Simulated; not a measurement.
Reactions of CH$_{7}$BGe (`C[BH][GeH3]`).

Program: an electronic-structure code. Geometries: PBE0-D4/def2-TZVP. ΔE: electronic, gas phase. CBS: MP2 limit from def2 TZ/QZ plus the TZ coupled-cluster correction, frozen cores. This one scheme is used for every species. Functionals use def2-TZVPP. B3LYP here is the variant with VWN-RPA as its local correlation; programs differ in this. Elements past krypton have def2 core potentials. For Ge, Te outer-core shells are correlated without core-valence functions, which leaves a few kJ/mol of doubt a bond. Scalar relativity is left out up to krypton. One conformer a species, not always the lowest.

| reaction | B3LYP-D4 (kcal/mol) | MP2/CBS(def2) (kcal/mol) | ωB97X-V (kcal/mol) | r2SCAN-D4 (kcal/mol) |
| --- | --- | --- | --- | --- |
| `C[BH][GeH3]` + `CCS` → `CBSCC` + GeH₄ | -27.0 | -27.8 | -26.5 | -27.9 |
| `C[BH][GeH3]` → `BC` + `[GeH2]` | 35.1 | 42.3 | 40.1 | 42.9 |
| `C[BH][GeH3]` + `[CH3][GeH2][CH2][AlH2]` → `C[B]([AlH2])[GeH3]` + `[CH3][GeH2][CH3]` | 6.7 | 9.8 | 7.8 | 8.4 |
| `C[BH][GeH3]` + `NCB(N)O` → `N[BH][GeH3]` + `CB(O)CN` | -6.4 | -6.4 | -6.2 | -6.1 |
| `C[BH][GeH3]` + `BN` → `B[NH][GeH3]` + `BC` | -0.6 | -2.0 | -1.2 | 0.7 |
| `C[BH][GeH3]` + CH₃NH₂ → `CN[BH][GeH3]` + CH₄ | -39.3 | -39.2 | -37.6 | -38.7 |
| `C[BH][GeH3]` + `C[SiH2]N` → `CBN[SiH2]C` + GeH₄ | -36.3 | -35.6 | -35.5 | -35.5 |
| `C[BH][GeH3]` + H₂ → `BC` + GeH₄ | -6.7 | -5.2 | -7.3 | -5.4 |
| `C[BH][GeH3]` + `C/C=N\C[TeH]` → `C[BH][GeH2][CH3]` + `C=NC[TeH]` | -2.8 | -3.6 | -2.3 | -3.1 |
| `C[BH][GeH3]` + CH₃SH → `CS[BH][GeH3]` + CH₄ | -28.1 | -29.5 | -26.7 | -29.2 |

Give the CCSD(T)/CBS values in the same order. (Estimate.)

The calculation gave: -26.2, 39.5, 8.1, -6.4, -0.8, -38.5, -34.9, -5.6, -3.4, -28.1 kcal/mol.

Largest T1 diagnostic: 0.014, for `CS[BH][GeH3]`.

Wall times of runs on species here (2 to 15 atoms): PBE0-D4/def2-TZVPP single point (25 runs), 0.05 to 21 s each on 2 to 4 threads; r2SCAN-D4/def2-TZVPP single point (25 runs), 0.2 to 29 s each on 2 to 4 threads; PBE0-D4/def2-TZVP relaxation (25 runs), 0.15 s to 3.3 min each on 2 to 4 threads; CCSD(T)/def2-TZVPP single point (25 runs), 0.1 s to 15 min each on 2 to 4 threads, plus one NVIDIA H100 GPU for one of the runs. They ran on various AMD EPYC, Arm Neoverse and Intel Xeon processors (where recorded). Some hosts and some GPUs were shared with other jobs. The program was a development build.
